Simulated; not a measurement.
Results of a calculation; reference values are marked as such.
Removal energies from the dubnium ion Db19+, [Hg] 5f(5/2: 6, 7/2: 0), by Delta-SCF beside the eigenvalue of the level emptied. Level of theory: Dirac Kohn-Sham, relativistic LDA (MacDonald-Vosko exchange, VWN5 correlation), spin-unpolarised, spherical densities, finite nucleus; Fermi nuclear charge, rms radius of each element as measured or else 0.836 A^(1/3) + 0.57 fm (a radial shooting solver on a logarithmic mesh with Libxc functionals). Sub-shells are occupied by j as written (lower j first in brackets).

| removed from | final configuration | Delta-SCF (eV) | -eigenvalue (eV) |
|---|---|---|---|
| 5f5/2 | [Hg] 5f(5/2: 5, 7/2: 0) | 420.56 | 405.58 |
| 6s1/2 | [Xe] 4f14 5d10 5f(5/2: 6, 7/2: 0) 6s1 | 445.93 | 434.19 |
| 5d5/2 | [Xe] 4f14 5d(3/2: 4, 5/2: 5) 5f(5/2: 6, 7/2: 0) 6s2 | 581.37 | 565.06 |
| 5d3/2 | [Xe] 4f14 5d(3/2: 3, 5/2: 6) 5f(5/2: 6, 7/2: 0) 6s2 | 603.66 | 586.94 |

Timing: 5 timed runs behind this needed 0.23 s of wall time each, on one thread (processor not recorded).
